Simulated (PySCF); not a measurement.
## Electron correlation in Po(3+) (polonium, charge +3)

[Xe] 4f14 5d10 6s2 6p1, 2P determinant. Computed with PySCF 2.14 in x2c-TZVPPall with one added diffuse shell each of s, p, d, f type (12s8p7d4f, 99 functions), with the spin-free X2C one-electron Hamiltonian (Gaussian nucleus). Frozen: [Kr] 4d10 4f14; 21 electrons correlated.

```tsv
level	correlation energy (mhartree)
CCSD	-462.80
(T)	-6.92
CCSD(T)	-469.72
```

Diagnostics: T1 = 0.0055, D1 = 0.0247, largest double amplitude 0.055.

Spin-orbit coupling, absent here, splits the open shell strongly.

Cost of the coupled-cluster step: about 80 core-seconds, for 21 correlated electrons.

This basis was not built for core-valence correlation, so the inner-shell part is incomplete.
